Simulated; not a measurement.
Ionisation ladder of tungsten, from W XXIII to W XLIV. Each ion is in the ground configuration listed by NIST, and IE = E(next ion) - E(this ion). Method: scalar-relativistic Kohn-Sham, PBE, spin-unpolarised, spherical densities, point nucleus; computed with a radial shooting solver on a logarithmic mesh with Libxc functionals.

species,configuration,E (hartree),"IE, Delta-SCF (eV)",<r> HOMO (bohr),"IE, NIST (eV)",kind,error (eV)
W XXIII,[Kr] 4d10 4f6,-15943.6627,636.98,0.475,641,semi-emp.,-3.6
W XXIV,[Kr] 4d10 4f5,-15920.2542,683.25,0.467,686,semi-emp.,-2.4
W XXV,[Kr] 4d10 4f4,-15895.1454,730.67,0.459,734,semi-emp.,-3.4
W XXVI,[Kr] 4d10 4f3,-15868.2936,779.24,0.452,784,semi-emp.,-5.2
W XXVII,[Kr] 4d10 4f2,-15839.6571,828.92,0.445,833,semi-emp.,-4.5
W XXVIII,[Kr] 4d10 4f1,-15809.1948,879.70,0.438,881,semi-emp.,-1.7
W XXIX,[Kr] 4d10,-15776.8663,1136.1,0.449,1132,semi-emp.,+3.9
W XXX,[Kr] 4d9,-15735.1146,1186.4,0.445,1180,semi-emp.,+6.4
W XXXI,[Kr] 4d8,-15691.5163,1237.2,0.441,1230,semi-emp.,+6.8
W XXXII,[Kr] 4d7,-15646.0492,1288.7,0.438,1283,semi-emp.,+5.3
W XXXIII,[Kr] 4d6,-15598.6911,1340.7,0.434,1335,semi-emp.,+5.6
W XXXIV,[Kr] 4d5,-15549.4200,1393.4,0.431,1387,semi-emp.,+6.6
W XXXV,[Kr] 4d4,-15498.2145,1446.6,0.427,1460,semi-emp.,-13.3
W XXXVI,[Kr] 4d3,-15445.0535,1500.4,0.424,1512,semi-emp.,-12.0
W XXXVII,[Kr] 4d2,-15389.9164,1554.7,0.421,1569,semi-emp.,-14.4
W XXXVIII,[Kr] 4d1,-15332.7828,1609.5,0.417,1622,semi-emp.,-12.2
W XXXIX,[Kr],-15273.6332,1859.8,0.416,1830,semi-emp.,+30.0
W XL,[Ar] 3d10 4s2 4p5,-15205.2857,1915.2,0.413,1883,semi-emp.,+32.3
W XLI,[Ar] 3d10 4s2 4p4,-15134.9037,1970.8,0.411,1941,semi-emp.,+30.2
W XLII,[Ar] 3d10 4s2 4p3,-15062.4774,2026.7,0.409,1995,semi-emp.,+31.9
W XLIII,[Ar] 3d10 4s2 4p2,-14987.9986,2082.7,0.406,2149,semi-emp.,-66.4
W XLIV,[Ar] 3d10 4s2 4p1,-14911.4612,2138.8,0.404,2210,semi-emp.,-71.2

Reference values: NIST Atomic Spectra Database (exp. = measured, semi-emp. = semi-empirical, theory = theoretical value adopted there). Errors are taken from the NIST values before rounding. The ionisation energy per charge of the ion left behind rises most, in proportion, at W XXIX ([Kr] 4d10), from 31.418 to 39.177 eV. Against the entries that are not theoretical the mean signed error is -0.1 % and the largest -3.2 %. Spin polarisation and multiplet splitting are left out, so open shells lie too high by an amount that depends on their filling. Spin-orbit splitting is averaged out at the scalar-relativistic level.

Beside tabulated values, note that spin-unpolarised runs miss the spin-polarisation part of the exchange energy of open shells.

Run times: 23 timed runs behind this needed 0.1 to 0.13 s of wall time each (median 0.11 s), on one thread (processor not recorded).
